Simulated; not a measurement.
A geometry optimisation was started from the structure below. AlHF, start shape: linear.

```xyz
3

Al     0.0000     0.0000     0.0846
H      0.0000     0.0000     1.5679
F      0.0000     0.0000    -1.6525
```
Charge 0, spin multiplicity 2.

What does the optimisation end at, by Hartree-Fock/def2-TZVP, unrestricted?

After 5 energy evaluations the energy has fallen by 8.43 kcal/mol and the intended bonds are there, in a shape that is linear. The end point (C∞v): saddle of order 2, 1806i, 1806i cm⁻¹. The lowest imaginary mode moves mainly H2. The symmetry of the start probably held the run here.
Followed downhill from there, the structure relaxes by a further 33.4 kcal/mol and now the bonds are those of the previous point, in a shape that is bent, 116° (now against before: Al–H 1.59 against 1.74 Å; sorted bond angles differing by up to 64°, perhaps another electronic state). The end point (Cs): minimum.

Final distances Al1–H2 1.588 Å, Al1–F3 1.634 Å; angles at Al1 116°.

At the end point <S²> = 0.76. Bonds are judged by distance (1.2 times the sum of covalent radii, 1.32 for bridging hydrogen, 1.5 where pieces are held stiffly; atoms across a flat four-ring of two O, N, S or halogen bridges, and doubly bridged s-block atoms, are not joined).
